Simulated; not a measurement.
Reaction (ligand exchange at a Ga–N bond): `[NH2][Ga]([F])[SH]` + `CNC` → `C[N](C)[Ga]([F])[SH]` + NH₃

Gas-phase electronic energies from the program, PBE0-D4/def2-TZVP geometries. CCSD(T)/CBS adds triple-zeta CCSD(T) − MP2 to the extrapolated MP2 energy (def2 sets, frozen cores). This one scheme is used for every species. Functionals use def2-TZVPP. B3LYP here is the variant with VWN-RPA as its local correlation; programs differ in this. For Ga outer-core shells are correlated without core-valence functions, which leaves a few kJ/mol of doubt a bond. Scalar relativity is left out up to krypton. One conformer a species, not always the lowest.

Q: Is it downhill or uphill in electronic energy at CCSD(T)/CBS, and by how much? (Best estimate.)

A: Computed: Downhill: ΔE = -1.2 kcal/mol.

Q: What do these levels give: PBE0-D4, B3LYP-D4, ωB97X-V, PBE, PBE0, B3LYP, HF/def2-TZVPP, CCSD(T)/def2-TZVPP, HF/def2-QZVPP, SCS-MP2/def2-QZVPP, HF/CBS(def2), CCSD/CBS(def2)? (An estimate is asked.)

A: Computed: PBE0-D4 -0.5, B3LYP-D4 -1.1, ωB97X-V 0.0, PBE 0.2, PBE0 0.7, B3LYP 1.1, HF/def2-TZVPP 3.0, CCSD(T)/def2-TZVPP -1.5, HF/def2-QZVPP 3.1, SCS-MP2/def2-QZVPP -1.0, HF/CBS(def2) 3.1, CCSD/CBS(def2) -0.5 kcal/mol.

Largest T1 diagnostic among the species: 0.013.

In def2-TZVPP, CCSD(T) changes the Hartree–Fock value by −4.5 kcal/mol (the triples alone add −0.7 kcal/mol) and MP2 changes it by −5.0 kcal/mol. The D4 term adds −2.2 kcal/mol with B3LYP and −1.3 kcal/mol with PBE0; it sums over pairs of atoms, weighted by their polarisabilities, and B3LYP, whose exchange is more repulsive, gets the larger term.

Wall-clock times of runs on species here (4 to 13 atoms): PBE0-D4/def2-TZVPP single point (4 runs), 0.46 to 7.5 s each on 2 threads, plus one NVIDIA H100 GPU for one of the runs; PBE0-D4/def2-TZVP vibrational analysis (2 runs), 7.5 to 67 s each on 2 threads. The processor was AMD EPYC 7R13 (where recorded). Some hosts and some GPUs were shared with other jobs. The program was a development build.
